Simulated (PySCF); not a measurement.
# Removing the step error of a finite difference

System: H3AlFNO (SMILES [NH2][Al]([OH])[F]), singlet, geometry from GFN2-xTB (such geometries of metal compounds can be far from the true shape). Level: PySCF with HF/cc-pVDZ, polarisability. Sums are taken with unrounded values, so a last digit can differ.

Second differences of the energy in a field along z gave a polarisability along z of 25.465 bohr³ at step 0.005 and 25.982 bohr³ at step 0.05 (atomic units).

### Question
Extrapolate to zero step.

### Answer
The leading error of a symmetric difference goes as h², so A(h) = A0 + c h². Then c = (25.982 - (25.465))/(0.05² - 0.005²) = 209 (atomic units) and A0 = 25.465 - c × 0.005² = 25.460 bohr³. The analytic value from the same program and level is 25.460 bohr³: the smaller step missed it by 0.005, the extrapolation by 0.000.
